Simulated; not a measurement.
Problem. Coulomb parameter of the 5d shell of the platinum ion Pt2+ in the model configuration [Xe] 4f14 5d7 6p1, as a second difference U = [E(n + 1) + E(n - 1) - 2 E(n)] / (1)^2 with all orbitals relaxed. "Bare": the charge of the atom changes with n. "Screened": the 6p shell takes up the change at fixed total charge, which measures U(5d,5d) + U(6p,6p) - 2 U(5d,6p). Method: scalar-relativistic Kohn-Sham, r2SCAN, spin-unpolarised, spherical densities, finite nucleus; meta-GGA in the generalised Kohn-Sham scheme; Fermi nuclear charge, rms radius 5.427 fm; computed with a radial shooting solver on a logarithmic mesh with Libxc functionals. Estimate both.

Solution. U(bare) = 12.454 eV, U(screened by 6p) = 2.200 eV, against the Slater integral F0(5d,5d) = 16.409 eV with frozen orbitals.

Cost: 5 timed runs behind this took 0.11 to 0.13 s of wall time each (median 0.13 s), on one thread (processor not recorded).
